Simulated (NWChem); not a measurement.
System: CH$_{7}$AlO; SMILES of its parts O.[AlH2][CH3]

NWChem printed, in part:

```
             Northwest Computational Chemistry Package (NWChem) 7.3.0
             --------------------------------------------------------

 CS  symmetry detected

                             Geometry "geometry" -> ""
                             -------------------------

 Output coordinates in angstroms (scale by  1.889725989 to convert to a.u.)

  No.       Tag          Charge          X              Y              Z
 ---- ---------------- ---------- -------------- -------------- --------------
    1 Al                  13.0000     0.64969642     0.12166941     0.00000000
    2 H                    1.0000     1.41079573    -0.26233049    -1.37993879
    3 H                    1.0000     1.41079573    -0.26233049     1.37993879
    4 C                    6.0000    -0.61331745     1.63855740     0.00000000
    5 H                    1.0000    -1.26814156     1.64855361    -0.89718597
    6 H                    1.0000    -0.06036202     2.60350022     0.00000000
    7 H                    1.0000    -1.26814156     1.64855361     0.89718597
    8 O                    8.0000    -0.54476220    -1.56981899     0.00000000
    9 H                    1.0000    -0.31649870    -2.11522065    -0.77901348
   10 H                    1.0000    -0.31649870    -2.11522065     0.77901348

 Effective nuclear repulsion energy (a.u.)     108.4907280842

      Symmetry information
      --------------------

 Group name             Cs
 Group number              2
 Group order               2
 No. of unique centers     7

                                 NWChem DFT Module
                                 -----------------

 Summary of "ao basis" -> "ao basis" (spherical)
 ------------------------------------------------------------------------------
       Tag                 Description            Shells   Functions and Types
 ---------------- ------------------------------  ------  ---------------------
 Al                          6-31g*                  8       18   4s3p1d
 H                           6-31g*                  2        2   2s
 C                           6-31g*                  6       14   3s2p1d
 O                           6-31g*                  6       14   3s2p1d

      Symmetry analysis of basis
      --------------------------

        a'         41
        a"         19

            General Information
            -------------------
          SCF calculation type: DFT
          Wavefunction type:  closed shell.
          No. of atoms     :    10
          No. of electrons :    34
           Alpha electrons :    17
            Beta electrons :    17
          Charge           :     0
          Spin multiplicity:     1
          Use of symmetry is: on ; symmetry adaption is: on
          Maximum number of iterations: 150
          AO basis - number of functions:    60
                     number of shells:    34
          Convergence on energy requested:  1.00D-06
          Convergence on density requested:  1.00D-05
          Convergence on gradient requested:  5.00D-04

              XC Information
              --------------
                        M06-L Method XC Functional
                         M06-L Exchange Functional  1.000
                       M06-L Correlation Potential  1.000

             Grid Information
             ----------------
          Grid used for XC integration:  xcoarse
          Radial quadrature: Mura-Knowles
          Angular quadrature: Lebedev.
          Tag              B.-S. Rad. Rad. Pts. Rad. Cut. Ang. Pts.
          ---              ---------- --------- --------- ---------
          Al                  1.25       42           7.0       194
          H                   0.35       21          11.0       194
          C                   0.70       21           9.0       194
          O                   0.60       21          10.0       194
          Grid pruning is: on
          Number of quadrature shells:   168
          Spatial weights used:  Erf1

      Superposition of Atomic Density Guess
      -------------------------------------

 Sum of atomic energies:        -357.76088486

      Non-variational initial energy
      ------------------------------

 Total energy =    -358.788190
 1-e energy   =    -708.696212
 2-e energy   =     241.417294
 HOMO         =      -0.333019
 LUMO         =       0.028543

      Symmetry analysis of molecular orbitals - initial
      -------------------------------------------------

  Numbering of irreducible representations:

     1 a'          2 a"

  Orbital symmetries:

     1 a'          2 a'          3 a'          4 a'          5 a'
     6 a"          7 a'          8 a'          9 a'         10 a"
    11 a'         12 a'         13 a"         14 a'         15 a'
    16 a"         17 a'         18 a'         19 a'         20 a'
    21 a"         22 a"         23 a'         24 a'         25 a"
    26 a'         27 a'

     ---------------------------------------------
      Total Density - Mulliken Population Analysis
     ---------------------------------------------

    Atom       Charge   Shell Charges
 -----------   ------   -------------------------------------------------------
    1 Al  13    12.38   2.00  2.00  5.97  0.84  0.94  0.25  0.24  0.13
    2 H    1     1.21   0.48  0.73
    3 H    1     1.21   0.48  0.73
    4 C    6     7.13   2.00  0.73  2.13  0.75  1.51  0.02
    5 H    1     0.75   0.45  0.30
    6 H    1     0.75   0.45  0.30
    7 H    1     0.75   0.45  0.30
    8 O    8     8.95   2.00  0.91  3.05  0.92  2.07  0.01
    9 H    1     0.43   0.34  0.09
   10 H    1     0.43   0.34  0.09

   convergence    iter        energy       DeltaE   RMS-Dens  Diis-err
 ---------------- ----- ----------------- --------- --------- ---------
 d= 0,ls=0.0,diis     1   -359.8978354243 -4.68D+02  1.05D-02  3.26D-01
 d= 0,ls=0.0,diis     2   -359.9113507038 -1.35D-02  6.10D-03  2.62D-01
 d= 0,ls=0.0,diis     3   -359.9342564342 -2.29D-02  1.93D-03  3.29D-02
 d= 0,ls=0.0,diis     4   -359.9379812655 -3.72D-03  6.14D-04  5.34D-04
 d= 0,ls=0.0,diis     5   -359.9380646052 -8.33D-05  1.81D-04  1.33D-04
  Resetting Diis
 d= 0,ls=0.0,diis     6   -359.9380755472 -1.09D-05  7.56D-05  3.89D-05
 d= 0,ls=0.0,diis     7   -359.9380804572 -4.91D-06  2.45D-05  7.07D-07
 d= 0,ls=0.0,diis     8   -359.9380804859 -2.87D-08  1.09D-05  6.46D-07
 d= 0,ls=0.0,diis     9   -359.9380805711 -8.52D-08  2.04D-06  4.20D-08

         Total DFT energy =     -359.938080571068
      One electron energy =     -712.076832261906
           Coulomb energy =      278.931992901663
    Exchange-Corr. energy =      -35.283969294983
 Nuclear repulsion energy =      108.490728084159

 Numeric. integr. density =       33.999037681997

                  Occupations of the irreducible representations
                  ----------------------------------------------

                     irrep           alpha         beta
                     --------     --------     --------
                     a'               13.0         13.0
                     a"                4.0          4.0

                       DFT Final Molecular Orbital Analysis
                       ------------------------------------

 Vector   15  Occ=2.000000D+00  E=-3.109095D-01  Symmetry=a'
              MO Center=  5.6D-01,  4.9D-02,  4.9D-15, r^2= 3.5D+00
   Bfn.  Coefficient  Atom+Function         Bfn.  Coefficient  Atom+Function
  ----- ------------  ---------------      ----- ------------  ---------------
     6      0.357511   1 Al s                45     -0.257001   8 O  px
    26     -0.201999   4 C  py               49     -0.201892   8 O  px
     2     -0.181663   1 Al s                20      0.182196   2 H  s
    22      0.182196   3 H  s                46     -0.151639   8 O  py
    19      0.150399   2 H  s                21      0.150399   3 H  s

 Vector   16  Occ=2.000000D+00  E=-2.398702D-01  Symmetry=a"
              MO Center=  1.2D+00, -1.4D-01, -6.1D-15, r^2= 2.8D+00
   Bfn.  Coefficient  Atom+Function         Bfn.  Coefficient  Atom+Function
  ----- ------------  ---------------      ----- ------------  ---------------
     9      0.323084   1 Al pz               20     -0.321039   2 H  s
    22      0.321039   3 H  s                19     -0.228300   2 H  s
    21      0.228300   3 H  s                 5     -0.144097   1 Al pz
    13      0.072737   1 Al pz               17     -0.069416   1 Al d  1
    27     -0.068621   4 C  pz               38      0.057076   5 H  s

 Vector   17  Occ=2.000000D+00  E=-2.209479D-01  Symmetry=a'
              MO Center=  8.7D-03,  9.5D-01, -4.9D-15, r^2= 2.8D+00
   Bfn.  Coefficient  Atom+Function         Bfn.  Coefficient  Atom+Function
  ----- ------------  ---------------      ----- ------------  ---------------
    26      0.321646   4 C  py               25     -0.258299   4 C  px
    30      0.231419   4 C  py                7      0.226174   1 Al px
     8     -0.203548   1 Al py               29     -0.179741   4 C  px
    20      0.160996   2 H  s                22      0.160996   3 H  s
    28     -0.156227   4 C  s                19      0.112075   2 H  s

 Vector   18  Occ=0.000000D+00  E=-1.046179D-02  Symmetry=a'
              MO Center=  1.2D-01, -1.2D+00, -2.5D-15, r^2= 5.0D+00
   Bfn.  Coefficient  Atom+Function         Bfn.  Coefficient  Atom+Function
  ----- ------------  ---------------      ----- ------------  ---------------
    48      0.822177   8 O  s                12      0.481318   1 Al py
    58     -0.454746   9 H  s                60     -0.454746  10 H  s
    11      0.324425   1 Al px               10     -0.248976   1 Al s
    44      0.201975   8 O  s                 7      0.200727   1 Al px
    40     -0.179920   6 H  s                50     -0.150359   8 O  py

 Vector   19  Occ=0.000000D+00  E= 6.010127D-02  Symmetry=a'
              MO Center=  4.8D-01,  6.2D-01,  3.1D-15, r^2= 6.2D+00
   Bfn.  Coefficient  Atom+Function         Bfn.  Coefficient  Atom+Function
  ----- ------------  ---------------      ----- ------------  ---------------
    28     -0.978569   4 C  s                12      0.941206   1 Al py
    10      0.684047   1 Al s                58      0.410448   9 H  s
    60      0.410448  10 H  s                11     -0.386410   1 Al px
    48     -0.373391   8 O  s                 8      0.205050   1 Al py
    30      0.155649   4 C  py               24     -0.154750   4 C  s

 Vector   20  Occ=0.000000D+00  E= 7.572109D-02  Symmetry=a'
              MO Center=  1.0D+00, -4.4D-01,  2.1D-14, r^2= 6.0D+00
   Bfn.  Coefficient  Atom+Function         Bfn.  Coefficient  Atom+Function
  ----- ------------  ---------------      ----- ------------  ---------------
    11      1.039060   1 Al px               20     -0.463967   2 H  s
    22     -0.463967   3 H  s                58      0.447378   9 H  s
    60      0.447378  10 H  s                48     -0.334980   8 O  s
    28      0.319094   4 C  s                50      0.312603   8 O  py
    10      0.289754   1 Al s                 7      0.258762   1 Al px

     ---------------------------------------------
      Total Density - Mulliken Population Analysis
     ---------------------------------------------

    Atom       Charge   Shell Charges
 -----------   ------   -------------------------------------------------------
    1 Al  13    12.41   2.00  2.00  5.97  0.78  1.17  0.17  0.18  0.16
    2 H    1     1.21   0.48  0.74
    3 H    1     1.21   0.48  0.74
    4 C    6     6.82   2.00  0.66  2.04  0.75  1.35  0.02
    5 H    1     0.84   0.52  0.32
    6 H    1     0.83   0.52  0.32
    7 H    1     0.84   0.52  0.32
    8 O    8     8.81   2.00  0.93  2.91  0.97  1.98  0.02
    9 H    1     0.51   0.46  0.06
   10 H    1     0.51   0.46  0.06

     -------------------------------------------
      Total Density - Lowdin Population Analysis
     -------------------------------------------

    Atom       Charge   Shell Charges
 -----------   ------   -------------------------------------------------------
    1 Al  13    12.80   2.00  1.98  5.89  0.58  1.21  0.34  0.52  0.27
    2 H    1     1.13   0.48  0.65
    3 H    1     1.13   0.48  0.65
    4 C    6     6.64   1.99  0.57  1.87  0.49  1.69  0.03
    5 H    1     0.86   0.49  0.37
    6 H    1     0.85   0.48  0.37
    7 H    1     0.86   0.49  0.37
    8 O    8     8.46   1.99  0.89  2.78  0.71  2.06  0.03
    9 H    1     0.63   0.43  0.20
   10 H    1     0.63   0.43  0.20

     Multipole analysis of the density
     ---------------------------------

     L   x y z        total         alpha         beta         nuclear
     -   - - -        -----         -----         ----         -------
     0   0 0 0     -0.000000    -17.000000    -17.000000     34.000000

     1   1 0 0     -0.588247     -0.294124     -0.294124     -0.000000
     1   0 1 0     -1.574193     -0.787096     -0.787096      0.000000
     1   0 0 1      0.000000      0.000000      0.000000      0.000000

     2   2 0 0    -24.055273    -43.309247    -43.309247     62.563222
     2   1 1 0      1.915308      4.350693      4.350693     -6.786079
     2   1 0 1     -0.000000     -0.000000     -0.000000      0.000000
     2   0 2 0    -13.498135   -109.088527   -109.088527    204.678919
     2   0 1 1      0.000000      0.000000      0.000000      0.000000
     2   0 0 2    -21.950546    -22.817050    -22.817050     23.683554

            General Information
            -------------------
          SCF calculation type: DFT
          Wavefunction type:  closed shell.
          No. of atoms     :    10
          No. of electrons :    34
           Alpha electrons :    17
            Beta electrons :    17
          Charge           :     0
          Spin multiplicity:     1
          Use of symmetry is: on ; symmetry adaption is: on
          Maximum number of iterations: 150
          AO basis - number of functions:    60
                     number of shells:    34
          Convergence on energy requested:  1.00D-06
          Convergence on density requested:  1.00D-05
          Convergence on gradient requested:  5.00D-04

              XC Information
              --------------
                        M06-L Method XC Functional
                         M06-L Exchange Functional  1.000
                       M06-L Correlation Potential  1.000

[...]

                         DFT ENERGY GRADIENTS

    atom               coordinates                        gradient
                 x          y          z           x          y          z
   1 Al      1.227748   0.229922   0.000000    0.001365  -0.002663   0.000000
   2 H       2.666017  -0.495733  -2.607706    0.000242  -0.000091  -0.000573
   3 H       2.666017  -0.495733   2.607706    0.000242  -0.000091   0.000573
   4 C      -1.159002   3.096425   0.000000   -0.001303   0.001989   0.000000
   5 H      -2.396440   3.115315  -1.695436   -0.001897  -0.001178  -0.003999
   6 H      -0.114068   4.919902   0.000000    0.003232   0.002967   0.000000
   7 H      -2.396440   3.115315   1.695436   -0.001897  -0.001178   0.003999
   8 O      -1.029451  -2.966528   0.000000   -0.000136   0.001737   0.000000
   9 H      -0.598096  -3.997187  -1.472122    0.000076  -0.000745  -0.000326
  10 H      -0.598096  -3.997187   1.472122    0.000076  -0.000745   0.000326
```

Level: M06-L/6-31G* (spherical d). All runs use the structure optimised with PBE-D3(BJ)/def2-SVP.

**Question.** Which NWChem input produces such a log?

**Answer.** One answer among several that fit: the input that was run:
```
start job
memory heap 200 mb stack 900 mb global 1100 mb
geometry units angstroms noautoz
  Al     0.588942     0.072350    -0.161074
  H      0.968419    -0.429471    -1.656211
  H      1.624472    -0.324494     1.022502
  C     -0.517878     1.693558     0.045777
  H     -1.364022     1.726835    -0.673087
  H      0.091575     2.605295    -0.139094
  H     -0.938533     1.795616     1.068751
  O     -0.697665    -1.506060     0.214597
  H     -0.702227    -2.098414    -0.563565
  H     -0.334636    -2.039710     0.949340
end
basis spherical
  * library 6-31g*
end
dft
  xc m06-l
  grid xcoarse
  iterations 150
  mulliken
end
task dft gradient
```
